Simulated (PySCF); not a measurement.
An unknown gives this computed stick spectrum. Computed with PySCF, TDDFT CAM-B3LYP/def2-SVPD, vertical, gas phase, core orbitals frozen in the response. Geometries: GFN2-xTB, one conformer each.

```
state  λ (nm)      f
   S1   213.5  0.016
   S2   198.2  0.014
   S3   192.1  0.063
   S4   184.2  0.017
   S5   182.3  0.049
   S6   180.9  0.060
   S7   176.6  0.302
   S8   173.6  0.061
```

Orbital energies (eV): HOMO-3 -10.33, HOMO-2 -9.50, HOMO-1 -8.66, HOMO -8.53, LUMO 0.29, LUMO+1 1.02, LUMO+2 1.38.

**Question.** Which structure fits? All have the formula C4H8OSSi.
A. `C=C(C=O)[SiH2]SC`
B. `C=C[SiH2]OC(C)=S`
C. `C=CO[Si@@H](S)C=C`

**Answer.** C. Its S1, at 5.81 eV, is the highest among the candidates; the nearest of the others has S1 at 3.82 eV. S1 is HOMO-1→LUMO (56%), HOMO→LUMO (23%). Löwdin shares by element: HOMO carbon 48% or more, sulfur 22%, oxygen 18%; LUMO carbon 58% or more, silicon 11%, sulfur 9% (atoms not listed hold the other 22%). At the same level the other candidates give, for their lowest levels:
- `C=C(C=O)[SiH2]SC`: 325 nm (f 0.002); 279 nm (f 0.018); 218 nm (f 0.008); 210 nm (f 0.019); 208 nm (f 0.092); T1 3.33 eV; HOMO -7.99, LUMO -1.07 eV
- `C=C[SiH2]OC(C)=S`: 367 nm (f 0.000); 222 nm (f 0.152); 201 nm (f 0.150); 197 nm (f 0.001); 194 nm (f 0.000); T1 3.02 eV; HOMO -7.96, LUMO -0.40 eV

Conformer computed: `[CH2:1]=[CH:2][O:3][Si@@H:4]([SH:5])[CH:6]=[CH2:7]`: C1–C2–O3–Si4 3°, C2–O3–Si4–S5 55°, O3–Si4–C6–C7 159°, H–S5–Si4–O3 156°.
Triplets come from the Tamm–Dancoff approximation.

Run times: 3 timed runs behind this (TDDFT CAM-B3LYP/def2-SVPD; inputs of 15 atoms) took 52 s to 2.4 min of wall time each, on one thread of Intel Xeon Platinum 8488C or Intel Xeon at 2.5 GHz. The hosts were shared with other jobs, which can slow a run.
